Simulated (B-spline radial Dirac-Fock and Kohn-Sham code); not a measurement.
**Ionisation of each subshell: No⁴⁹⁺**

System: the No⁴⁹⁺ ion, [Kr] 4d10 4f7; nuclear rms radius 5.8989 fm (A = 259).

Input of the calculation (task.json; shells as n, l, electrons):

```json
{"items": [{
  "Z": 102,
  "q": 49,
  "cfg": [[1, 0, 2], [2, 0, 2], [2, 1, 6], [3, 0, 2], [3, 1, 6], [3, 2, 10], [4, 0, 2], [4, 1, 6], [4, 2, 10], [4, 3, 7]],
  "A": 259,
  "rrms": 5.8989,
  "do": ["binding"]
}]}
```

Run with: `python xray_run.py task.json out`

Model: Dirac-Fock ΔSCF + Breit + QED. Program: a radial finite-basis atomic code. No correlation. Energies are counted from the vacuum level.

All terms are in eV, carry their sign (relaxation lowers the binding energy) and add up to the binding energy; ⟨r⟩ is the mean radius of the orbital in the initial state.

```csv
subshell,−ε (Koopmans),relaxation,Breit,QED,binding energy,⟨r⟩ (bohr)
K (1s),152618.6,-87.04,-693.34,-372.25,151466.0,0.012
L1 (2s),31677.9,-41.43,-92.47,-66.24,31477.8,0.048
L2 (2p1/2),30716.4,-47.98,-152.86,-9.09,30506.5,0.038
L3 (2p3/2),24220.5,-39.67,-74.71,-9.53,?,0.050
M1 (3s),9934.5,-15.58,-20.25,-15.66,9883.0,0.125
M2 (3p1/2),9495.9,-17.17,-33.10,-2.69,9442.9,0.116
M3 (3p3/2),7929.8,-13.66,-15.62,-2.79,7897.7,0.137
M4 (3d3/2),7262.1,-16.88,-14.49,0.89,7231.6,0.117
M5 (3d5/2),6967.4,-15.73,-9.96,0.20,6941.9,0.123
N1 (4s),4142.4,-3.10,-6.09,-4.71,4128.5,0.262
N2 (4p1/2),3937.2,-3.34,-9.65,-0.77,3923.5,0.257
N3 (4p3/2),3463.9,-2.41,-4.35,-0.85,3456.3,0.290
N4 (4d3/2),3145.2,-2.79,-3.81,0.23,3138.8,0.280
N5 (4d5/2),3058.0,-2.49,-2.52,0.03,3053.0,0.289
"N6,7 (4f)",2660.9,-3.15,-0.92,0.20,2657.0,0.267
```

**Question.** Which binding energy belongs in the row of L3 (2p3/2)?

**Answer.** 24096.6 eV, the sum of the terms in that row (to rounding).

For the deepest level, K (1s), the Breit terms make up -0.458 % of the binding energy, QED -0.246 % and orbital relaxation -0.057 %.

Spin-orbit splittings: 2p 6409.9 eV, 3p 1545.2 eV, 3d 289.7 eV, 4p 467.2 eV, 4d 85.79 eV.

Going to the tabulated ground configuration of the next ion removes an electron from N6,7 (4f), computed at 2657.0 eV. NIST lists 2570 ± 120 eV as the ionisation energy of this species (theoretical), -87.04 eV from the computed value, within the stated uncertainty.
